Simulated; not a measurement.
A made-up structure of C3H5B, closed shell:

| atom | x (Å) | y (Å) | z (Å) |
| --- | --- | --- | --- |
| B1 | 0.1615 | -0.4882 | 0.9484 |
| C2 | 0.2918 | -0.3275 | -0.4848 |
| C3 | -0.3989 | 0.9054 | -1.1506 |
| C4 | 0.0424 | -0.6045 | 2.1373 |
| H5 | -0.3014 | 1.0178 | -2.2001 |
| H6 | -0.9507 | 1.6171 | -0.5916 |
| H7 | 1.3535 | -0.2936 | -0.7751 |
| H8 | -0.0783 | -1.2223 | -1.0093 |
| H9 | -0.0629 | -0.7083 | 3.1909 |

It is relaxed with PBE-D4/def2-SVP and then PBE0-D4/def2-TZVP. Atoms count as bonded within 1.22 times the sum of their covalent radii (H–H: 0.88 Å). The end point is not checked to be a true minimum.

(1) Does its bonding change? (Judge from chemistry; the calculation decides.)

Results:

(1) The calculation gives: Yes. Formed: C4–H7; broken: C2–H7.

Where it ends: The first stage lowers the energy by 4.70 eV in 37 steps. It ends as C₃H₅B ([CH2][B][CH][CH2]):
```
atom    x (Å)    y (Å)    z (Å)
  B1   0.1782  -0.4349   0.5685
  C2  -0.2167  -0.3813  -0.8873
  C3  -0.4894   0.7879  -1.4771
  C4   0.5577  -0.4521   1.8962
  H5  -0.6943   0.8632  -2.5413
  H6  -0.5023   1.7134  -0.9108
  H7   1.5129  -0.0612   2.2329
  H8  -0.2147  -1.2826  -1.4967
  H9  -0.0745  -0.8564   2.6806
```

Labels in which every atom is bracketed show which atoms are joined, not bond orders.

For scale, one of the runs: PBE0-D4/def2-TZVP relaxation, 154 basis functions, launched by `dft run in.yaml --threads 2 --pin off --events-out ev --progress --plain --max-ram 4352MiB`. The run took about 45 s on 2 CPU threads of an Intel Xeon Platinum 8259CL (shared host).
